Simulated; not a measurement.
Values are calculated unless marked as measured or tabulated.
Species: Cm2.75+. Configuration: [Rn] 5f6.25 6d1 (fractional occupations, a model configuration). Code: a radial shooting solver on a logarithmic mesh with Libxc functionals. Model: Dirac Kohn-Sham, PBEsol, spin-unpolarised, spherical densities, point nucleus; open shells are shared between the two j in proportion to 2j + 1.

Unscreened Slater integrals over Kohn-Sham orbitals (cm^-1). Large and small components are both included.

\begin{tabular}{lr}
integral & value \\ \hline
F0(6d5/2,6d5/2) & 81817 \\
F2(6d5/2,6d5/2) & 44068 \\
F4(6d5/2,6d5/2) & 29583 \\
F0(6d5/2,6d3/2) & 83418 \\
F2(6d5/2,6d3/2) & 44838 \\
G2(6d5/2,6d3/2) & 44733 \\
G4(6d5/2,6d3/2) & 30035 \\
F0(6d5/2,5f7/2) & 100020 \\
F2(6d5/2,5f7/2) & 33516 \\
F4(6d5/2,5f7/2) & 17904 \\
G1(6d5/2,5f7/2) & 18283 \\
G3(6d5/2,5f7/2) & 14131 \\
G5(6d5/2,5f7/2) & 10768 \\
F0(6d5/2,5f5/2) & 100390 \\
F2(6d5/2,5f5/2) & 32838 \\
F4(6d5/2,5f5/2) & 17330 \\
G1(6d5/2,5f5/2) & 16975 \\
G3(6d5/2,5f5/2) & 13330 \\
G5(6d5/2,5f5/2) & 10211 \\
F0(6d3/2,6d3/2) & 85148 \\
F2(6d3/2,6d3/2) & 45814 \\
F0(6d3/2,5f7/2) & 103510 \\
F2(6d3/2,5f7/2) & 36064 \\
G3(6d3/2,5f7/2) & 15983 \\
G5(6d3/2,5f7/2) & 12104 \\
F0(6d3/2,5f5/2) & 103920 \\
F2(6d3/2,5f5/2) & 35377 \\
G1(6d3/2,5f5/2) & 19672 \\
G3(6d3/2,5f5/2) & 15122 \\
F0(5f7/2,5f7/2) & 167740 \\
F2(5f7/2,5f7/2) & 83301 \\
F4(5f7/2,5f7/2) & 54320 \\
F6(5f7/2,5f7/2) & 39847 \\
F0(5f7/2,5f5/2) & 169790 \\
F2(5f7/2,5f5/2) & 84357 \\
F4(5f7/2,5f5/2) & 55034 \\
G2(5f7/2,5f5/2) & 84243 \\
G4(5f7/2,5f5/2) & 54973 \\
G6(5f7/2,5f5/2) & 40340 \\
F0(5f5/2,5f5/2) & 171920 \\
F2(5f5/2,5f5/2) & 85511 \\
F4(5f5/2,5f5/2) & 55829 \\
\end{tabular}

Time and hardware: the calculation behind this took 0.33 s on one thread of Arm Neoverse N1. The host was shared with other jobs.
